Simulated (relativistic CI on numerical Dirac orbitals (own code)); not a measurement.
# What each ingredient does to the levels of Es LXII

Base calculation: Dirac-Coulomb-Breit CI, separate exchange-only KLI orbitals for each configuration, model QED, unscaled Slater integrals.

CI space (outside the closed core [Ar] 3d10): 4s²4p⁶4d², 4s²4p⁶4d4f, 4s²4p⁵4d³, 4s²4p⁵4d²4f, 4s4p⁶4d³, 4s4p⁶4d²4f, 4s²4p⁶4f5s, 4s²4p⁶4d5s, 4s²4p⁶4d5p, 4s²4p⁶4f², 4s²4p⁵4f³, 4s4p⁶4f³, 4s²4p⁶4f5p, 4s²4p⁵4f²5p, 4s4p⁶4f²5p. Double excitations out of closed p, d and f shells are left out; levels of such configurations are missing from the list, as are those of other unlisted configurations, and high levels can miss mixing partners.

Variants: (1) only the first configuration; (2) one mean potential for all configurations. Shifts of the energy above 4s²4p⁶4d² ³F2, in eV, for the lowest level and the first level of each name with at least 55 % of one term (blank where a level changes its place among those of its configuration and J or its character, or is not in the variant):

```csv
Level,Base,Δ(1),Δ(2)
4s²4p⁶4d² ³F2,0.000,0.000,0.000
4s²4p⁶4d² ³P0,14.209,+0.171,-0.002
4s²4p⁶4d² ³F3,84.888,+0.001,+0.004
4s²4p⁶4d² ³P1,93.372,+0.376,+0.003
4s²4p⁶4d² ¹G4,93.505,+0.241,+0.002
4s²4p⁶4d² ³F4,174.661,+0.123,+0.007
4s²4p⁶4d² ¹S0,194.501,-0.267,+0.004
4s²4p⁶4d4f ³H°4,385.403,,-0.267
4s²4p⁵4d³ ³I°7,432.068,,-0.119
```

At this charge energies of transitions that change n are usually good to better than 1 %, and those within a shell (Δn = 0) to a few per cent.

Ionisation energy from the two ground configurations alone: base 4037.25 eV. The NIST ASD value (theoretical) is 4038 eV.

LS names give the leading component of a level, which can be under half, so a name can repeat, a term be missing and a line seem to break the LS rules.

Run times: 3 timed runs behind this needed 0.06 to 1.1 s of wall time each, on one thread of Arm Neoverse V1 or Arm Neoverse V2. The hosts were shared with other jobs, which can slow a run.
